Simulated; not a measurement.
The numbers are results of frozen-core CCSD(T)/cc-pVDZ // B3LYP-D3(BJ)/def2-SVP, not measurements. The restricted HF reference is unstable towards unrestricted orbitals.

Input:
```yaml
crystal:
  periodic: [false, false, false]
  atoms:
    - { symbol: N, position_ang: [-3.790445, -2.496063, 0.122459] }
    - { symbol: C, position_ang: [-2.910976, -1.737009, 0.11977] }
    - { symbol: C, position_ang: [-1.822553, -0.795554, 0.116783] }
    - { symbol: C, position_ang: [-2.169297, 0.553359, 0.353867] }
    - { symbol: C, position_ang: [-1.363062, 1.686983, 0.414151] }
    - { symbol: C, position_ang: [0.026534, 1.79255, 0.253359] }
    - { symbol: C, position_ang: [0.951711, 0.789168, -0.007459] }
    - { symbol: C, position_ang: [2.341958, 0.961634, -0.158778] }
    - { symbol: C, position_ang: [2.92444, -0.29351, -0.412266] }
    - { symbol: C, position_ang: [1.927783, -1.286337, -0.428239] }
    - { symbol: C, position_ang: [0.681394, -0.675188, -0.182972] }
    - { symbol: C, position_ang: [-0.540131, -1.331432, -0.122316] }
    - { symbol: H, position_ang: [-3.236959, 0.726781, 0.513851] }
    - { symbol: H, position_ang: [-1.889488, 2.623796, 0.614928] }
    - { symbol: H, position_ang: [0.441684, 2.801959, 0.345321] }
    - { symbol: H, position_ang: [2.865109, 1.91484, -0.088512] }
    - { symbol: H, position_ang: [3.988761, -0.470947, -0.572415] }
    - { symbol: H, position_ang: [2.079036, -2.35162, -0.599923] }
    - { symbol: H, position_ang: [-0.505495, -2.413412, -0.281609] }
basis:
  gaussian: { orbitals: cc-pVDZ }
correlation:
  method: ccsd_t
```

Output:

```
Functional definition: HF
1895 factors; integrals over basis functions are off by at most 1.1e-3 eV
mean field evaluation 1: about -12919.8733 eV, gradient 4.5e1 eV
mean field evaluation 2: about -12920.4898 eV, gradient 4.5e1 eV
mean field evaluation 4: about -12926.5002 eV, gradient 1.0e1 eV
mean field evaluation 8: about -12926.8013 eV, gradient 5.0e-1 eV
mean field evaluation 16: about -12926.8039 eV, gradient 2.8e-6 eV
mean field -12926.80392758 eV, -475.0512822362 hartree, gradient 2.8e-6 eV, S^2 0.000000; 0 other end points of the search recorded, 0 dependent functions left out; unrestricted orbitals would lower it
12 core orbitals not correlated
reference -12926.80392758 eV, -475.0512822362 hartree; 28, 28 occupied and 163, 163 virtual orbitals, 1895 factors
second order -43.00741065 eV of doubles, -0.00000000 eV of singles
cycle   1  -42.26228484 eV  change    7.5e-1 eV  update   2.0e-1
cycle   2  -43.62059472 eV  change    -1.4e0 eV  update   7.5e-2
cycle   3  -43.99266524 eV  change   -3.7e-1 eV  update   3.4e-2
cycle   4  -44.03795257 eV  change   -4.5e-2 eV  update   1.4e-2
cycle   5  -44.03633288 eV  change    1.6e-3 eV  update   6.9e-3
cycle   6  -44.04084049 eV  change   -4.5e-3 eV  update   3.2e-3
cycle   7  -44.04000311 eV  change    8.4e-4 eV  update   1.2e-3
cycle   8  -44.03949350 eV  change    5.1e-4 eV  update   7.5e-4
cycle   9  -44.03947805 eV  change    1.5e-5 eV  update   2.5e-4
cycle  10  -44.03964877 eV  change   -1.7e-4 eV  update   1.4e-4
cycle  11  -44.03935187 eV  change    3.0e-4 eV  update   5.4e-5
cycle  12  -44.03943558 eV  change   -8.4e-5 eV  update   3.2e-5
cycle  13  -44.03940034 eV  change    3.5e-5 eV  update   1.4e-5
perturbative correction -2.25714885 eV, -0.0829486901 hartree
Total energy: -12973.10047676 eV, -476.7526490377 hartree
```

Cost: very roughly 13 core-minutes.
